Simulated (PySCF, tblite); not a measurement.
Isomers of C6H9NO. Computed values, GFN2-xTB/tblite, gas phase, harmonic and unscaled. Errors from tens to a few hundred cm⁻¹ against measured bands are possible. One conformer each.

Electronic energies: PBE0/pcSseg-1 single points on the GFN2-xTB geometries (PySCF, gas phase).

| SMILES | electronic energy, lowest = 0 (kJ/mol) |
| --- | --- |
| CC(C)c1cocn1 | 0.0 |
| C#CC(=O)N(C)CC | 152.7 |
| N#C[C@H]1CCCOC1 | 34.2 |
| C#CC[C@@H](C)C(N)=O | 98.5 |
| C=N/C=C\CC(C)=O | 105.2 |

Q: How do GFN2-xTB zero-point energies change the relative energies?

A: 
| SMILES | ZPE (kJ/mol) | of it from modes above 1550 cm⁻¹ | electronic (kJ/mol) | with ZPE, lowest = 0 (kJ/mol) | lowest mode (cm⁻¹) | rings |
| --- | --- | --- | --- | --- | --- | --- |
| CC(C)c1cocn1 | 368.7 | 174.3 | 0.0 | 0.0 | 38 | 1 |
| N#C[C@H]1CCCOC1 | 371.7 | 173.2 | 34.2 | 37.2 | 108 | 1 |
| C#CC[C@@H](C)C(N)=O | 358.7 | 193.8 | 98.5 | 88.5 | 34 | 0 |
| C=N/C=C\CC(C)=O | 355.7 | 192.9 | 105.2 | 92.1 | 32 | 0 |
| C#CC(=O)N(C)CC | 358.6 | 187.6 | 152.7 | 142.5 | 51 | 0 |

The zero-point energies span 16.0 kJ/mol, from `C=N/C=C\CC(C)=O` to `N#C[C@H]1CCCOC1`. The order is unchanged.

Q: And how do the electronic energies of GFN2-xTB itself compare?

A: `CC(C)c1cocn1` 0.0; `N#C[C@H]1CCCOC1` 89.6; `C#CC[C@@H](C)C(N)=O` 177.7; `C=N/C=C\CC(C)=O` 186.3; `C#CC(=O)N(C)CC` 170.3 kJ/mol, lowest = 0. Against the energies above, taken from the same isomer `CC(C)c1cocn1`, the largest difference is 81.1 kJ/mol.

Q: What do entropy and thermal enthalpy add at 298.15 K and 1 bar (rigid rotor, harmonic oscillator, one conformer each)?

A: 
```json
{"SMILES": "CC(C)c1cocn1", "point group": "Cs", "symmetry number": "1", "S (J/(mol K))": "368.5", "H − H(0) (kJ/mol)": "23.35", "ZPE + H − H(0) − TS (kJ/mol)": "282.2"}
{"SMILES": "N#C[C@H]1CCCOC1", "point group": "C1", "symmetry number": "1", "S (J/(mol K))": "350.0", "H − H(0) (kJ/mol)": "21.52", "ZPE + H − H(0) − TS (kJ/mol)": "288.9"}
{"SMILES": "C#CC[C@@H](C)C(N)=O", "point group": "C1", "symmetry number": "1", "S (J/(mol K))": "397.8", "H − H(0) (kJ/mol)": "27.56", "ZPE + H − H(0) − TS (kJ/mol)": "267.7"}
{"SMILES": "C=N/C=C\\CC(C)=O", "point group": "C1", "symmetry number": "1", "S (J/(mol K))": "400.9", "H − H(0) (kJ/mol)": "26.87", "ZPE + H − H(0) − TS (kJ/mol)": "263.0"}
{"SMILES": "C#CC(=O)N(C)CC", "point group": "C1", "symmetry number": "1", "S (J/(mol K))": "400.9", "H − H(0) (kJ/mol)": "27.93", "ZPE + H − H(0) − TS (kJ/mol)": "267.0"}
```

Wall times with 17 atoms in the input, where recorded: PBE0/pcSseg-1 NMR shielding in PySCF (5 runs), 29 to 83 s each. They ran on one thread of various Arm Neoverse and Intel Xeon processors (where recorded). Some hosts were shared with other jobs.
